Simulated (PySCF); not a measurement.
This PySCF input asks for the NMR shieldings of SMILES [GeH2]([SiH2]C(C)(C)Cl)[GeH3], C3H13ClGe2Si; the geometry comes from GFN2-xTB.

```python
import basis_set_exchange as bse
import numpy as np
from pyscf import gto, dft
from pyscf.prop import nmr

atoms = """
C    -1.901045    1.314055   -0.400357
C    -1.626010   -0.175620   -0.382171
C    -2.806158   -0.950540    0.165652
Cl   -1.349926   -0.702695   -2.092465
Si    0.036486   -0.636536    0.449324
Ge    1.778780    0.357237   -0.763009
Ge    3.953948   -0.012641    0.134487
H    -1.072003    1.854031   -0.856395
H    -2.029177    1.670340    0.620340
H    -2.806883    1.539241   -0.962223
H    -2.622352   -2.020708    0.116534
H    -3.714876   -0.729573   -0.393213
H    -2.963102   -0.677636    1.207589
H     0.125193   -2.099498    0.428154
H    -0.006256   -0.195104    1.852366
H     1.620188    1.860619   -0.870434
H     1.827916   -0.035340   -2.217312
H     5.092789    0.208145   -0.818190
H     4.168772   -1.409431    0.644380
H     4.288569    0.852332    1.314515
"""
names = dict.fromkeys(["C", "Cl", "Si", "Ge", "H"], "pcSseg-1")
basis = {el: gto.basis.parse(bse.get_basis(n, elements=[el], fmt="nwchem")) for el, n in names.items()}
mol = gto.M(atom=atoms, basis=basis, charge=0, verbose=0)
mf = dft.RKS(mol, xc="PBE0")
mf.grids.level = 2
mf.grids.alignment = dft.numint.BLKSIZE   # the property module wants whole blocks of grid points
mf.conv_tol = 1e-9
mf.kernel()

calc = nmr.RKS(mf)   # GIAO
C = mf.mo_coeff
Co = C[:, mf.mo_occ > 0]
resp = mf.gen_response(singlet=True, hermi=2)
def vind(x):   # induced exchange potential for any number of trial vectors
    d = np.einsum("pi,xij,qj->xpq", C, 2 * x.reshape(-1, C.shape[1], Co.shape[1]), Co, optimize=True)
    return np.einsum("xpq,pi,qj->xij", resp(d - d.transpose(0, 2, 1)), C, Co, optimize=True).ravel()
mo1, _ = nmr.rhf.solve_mo1(calc, with_cphf=vind)
sigma = calc.kernel(mo1)
for i, s in enumerate(sigma):   # ppm
    w = np.linalg.eigvalsh((s + s.T) / 2)
    print("%2d %-2s iso %8.1f  s11 %8.1f  s22 %8.1f  s33 %8.1f" % (i, mol.atom_pure_symbol(i), w.mean(), *w))
```

Task: What are the results?

Result: 
```
 0 C  iso    154.1  s11    136.5  s22    143.6  s33    182.2
 1 C  iso    130.1  s11    100.1  s22    117.3  s33    172.9
 2 C  iso    152.8  s11    135.6  s22    138.9  s33    183.9
 3 Cl iso    702.9  s11    512.6  s22    604.0  s33    992.0
 4 Si iso    388.1  s11    324.6  s22    380.6  s33    459.1
 5 Ge iso   1719.0  s11   1680.8  s22   1723.6  s33   1752.7
 6 Ge iso   1688.8  s11   1655.6  s22   1674.6  s33   1736.2
 7 H  iso     29.7  s11     24.0  s22     31.0  s33     34.1
 8 H  iso     30.3  s11     26.3  s22     27.3  s33     37.3
 9 H  iso     30.0  s11     26.3  s22     27.5  s33     36.1
10 H  iso     29.8  s11     25.4  s22     28.0  s33     36.0
11 H  iso     29.8  s11     25.9  s22     27.3  s33     36.2
12 H  iso     30.2  s11     25.8  s22     27.4  s33     37.3
13 H  iso     27.4  s11     22.9  s22     27.1  s33     32.1
14 H  iso     27.4  s11     22.5  s22     26.7  s33     32.9
15 H  iso     28.3  s11     20.4  s22     24.6  s33     39.8
16 H  iso     28.0  s11     19.5  s22     24.9  s33     39.6
17 H  iso     28.4  s11     21.2  s22     22.5  s33     41.5
18 H  iso     28.6  s11     21.2  s22     23.7  s33     40.9
19 H  iso     28.6  s11     21.4  s22     23.1  s33     41.3
```

These numbers come from an equivalent density-fitted implementation of the same equations, which agrees with the script to about 0.01 ppm for H and up to a few tenths of a ppm for heavy atoms, so last digits may differ.

Relativistic effects, spin–orbit coupling among them, are left out; they matter for Ge and for the light atoms bonded to it.

Size and cost of the density-fitted run: 246 basis functions, 67 s wall time on 1 thread of an Arm Neoverse V2, shared host; peak memory 1.3 GiB.
